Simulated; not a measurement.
Reaction (ligand exchange at the Si–O bond): `C=C[Si](N)(Cl)O[SiH3]` + `CC(=N)[SiH3]` → `C/C([SiH3])=N\[SiH3]` + `C=C[Si](N)(O)Cl`

Program: an electronic-structure code. Geometries: PBE0-D4/def2-TZVP. ΔE: electronic, gas phase. CCSD(T)/CBS adds triple-zeta CCSD(T) − MP2 to the extrapolated MP2 energy (def2 sets, frozen cores). DFT in def2-TZVPP. One conformer a species, not always the lowest.

```
          level  ΔE (kJ/mol)
      r2SCAN-D4         77.5
            PBE         68.2
CCSD/def2-TZVPP         86.2
 MP2/def2-QZVPP         82.5
```

Task: What does CCSD(T)/CBS give? (An estimate is asked.)

Result: the program gave: +83.5 kJ/mol. The listed levels differ from it by -6.0, -15.3, 2.7, -1.0 kJ/mol.

Largest T1 diagnostic among the species: 0.013.

From PBE to PBE0 (25 % exact exchange), in def2-TZVPP and without D4, ΔE moves by +6.1 kJ/mol. In def2-TZVPP, CCSD(T) changes the Hartree–Fock value by −11.8 kJ/mol (the triples alone add −2.6 kJ/mol) and MP2 changes it by −13.4 kJ/mol.

CCSD(T)/CBS has its own doubt, a few kJ/mol and more with outer-core shells, so smaller differences from it don't rank the levels.

Wall-clock time of a run on species here: PBE0-D4/def2-TZVP vibrational analysis, 3.3 min. It ran on 2 threads of Arm Neoverse V1. Shared host; development build.
